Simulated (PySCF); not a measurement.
Al(H)(Cl)2(HOMe) (CH₅AlCl₂O), SMILES CO.[AlH]([Cl])[Cl] (of its parts, which are bonded in the computed structure), neutral, multiplicity 1.

Geometry: B3LYP-D3(BJ)/def2-SVP. The structure was generated by enumeration; whether it is a known compound was not checked.

All values below come from PBE0/def2-TZVP (PySCF).

Gas-phase values at a fixed geometry.

Q: Estimate the frontier levels, gap, dipole moment and polarisability. (An estimate is asked for; the answer gives what the named calculation found.)

A: 
| Item | Result |
|---|---|
| highest occupied level | -8.42 eV |
| lowest empty level | -0.16 eV |
| orbital gap | 8.26 eV |
| dipole moment | 1.125 e·Å |
| quadrupole, principal values (traceless, Buckingham form, about the centre of nuclear charge) | -8.93, -4.32, 13.25 D·Å |
| mean static polarisability | 65.7 bohr³ (9.74 Å³) |
| polarisability, principal values | 60.3, 64.3, 72.6 bohr³ |
